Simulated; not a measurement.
Coupled-cluster diagnostics for V3O3⁺.

Geometry of the singlet (PBE-D4/def2-SVP):

```xyz
6

V     1.0505   -0.5370   -0.2636
V    -0.3183    0.9562   -1.1658
V    -0.9322   -1.0867    0.5742
O    -1.5928    0.4162   -0.0725
O     0.5465   -1.0361    1.4525
O     1.2462    1.2875   -0.5248
```

Correlated methods freeze 18 core orbitals; core or outer-core shells of V are correlated, in sets that lack core-valence functions. Another isomer (singlet) lies 0.29 eV lower at PBE0-D4/def2-TZVP; other spin states weren't run for this one.

Q: Estimate the CCSD(T) correlation energy, the shares of MP2 and (T), T1 and the reference's ⟨S²⟩ for: charge 1, singlet, own geometry in def2-SVP; and the rough time on 4 threads of Intel Xeon on a shared host.

A: 
```json
{"state": "charge 1, singlet, own geometry", "basis": "def2-SVP", "correlation (eV)": "-49.403", "MP2 share (%)": "84.0", "(T) share (%)": "12.3", "T1": "0.130", "⟨S²⟩ (pure)": "0.00 (0.00)", "wall time": "4 min", "remarks": "flagged by the program, large T1, restricted SCF unstable"}
```
Customary marks for T1 are 0.02 (closed shells), 0.045 (open shells) and about 0.05 (3d metals). T1 exceeds 0.02 in 1 of 1 rows and 0.045 in 1; the higher it lies, the less the single-reference result can be trusted.
